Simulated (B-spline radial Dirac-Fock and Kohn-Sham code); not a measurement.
Auger decay of the M5 hole in Fm³⁺

System: the Fm³⁺ ion, [Rn] 5f11, inside a Watson sphere of charge -3 and radius 2.4 Å (a model of the Madelung potential; inside it an electron's potential energy is raised by 18.0 eV).

Input of the calculation (task.json; shells as n, l, electrons):

```json
{"items": [{
  "Z": 100,
  "q": 3,
  "cfg": [[1, 0, 2], [2, 0, 2], [2, 1, 6], [3, 0, 2], [3, 1, 6], [3, 2, 10], [4, 0, 2], [4, 1, 6], [4, 2, 10], [4, 3, 14], [5, 0, 2], [5, 1, 6], [5, 2, 10], [5, 3, 11], [6, 0, 2], [6, 1, 6]],
  "A": 257,
  "rrms": 5.8852,
  "watson": [-3, 2.4],
  "do": ["binding", "quiet", "decay"],
  "holes": ["K", "L1", "L2", "L3", "M1", "M2", "M3", "M4", "M5", "N1", "N2", "N3", "N4", "N5", "N6", "N7"]
}]}
```

Run with: `python xray_run.py task.json out`

Model: independent-particle rates on relativistic LDA orbitals of the hole state (multipoles up to L = 3, Coulomb Auger matrix elements, transition energies from Dirac-Fock). Program: a radial atomic solver. Kinetic energies are configuration averages from the vacuum level; the two-hole energies are estimated from single-hole states.

| transition | kinetic energy (eV) | width (meV) | share (%) |
| --- | --- | --- | --- |
| M5-N1N5 | 1470.9 | 132 | 3.0 |
| M5-N2N5 | 1668.6 | 132 | 3.0 |
| M5-N3N5 | 2049.5 | 184 | 4.2 |
| M5-N4N5 | 2357.9 | 269 | 6.1 |
| M5-N5N5 | 2425.8 | 293 | 6.7 |
| M5-N4N7 | – | 167 | 3.8 |
| M5-N5N6 | – | 261 | 5.9 |
| M5-N5N7 | – | 424 | 9.7 |
| M5-N6N7 | – | 765 | 17.5 |
| M5-N7N7 | – | 520 | 11.9 |

A dash stands for an energy that rests on an unreliable hole state.

The listed channels hold 72 % of the non-radiative rate. Summed by principal shells, of 4.38 eV in all: MNN 78.4 %, MNO 19.6 %, MOO 1.3 %, MNP 0.7 %.
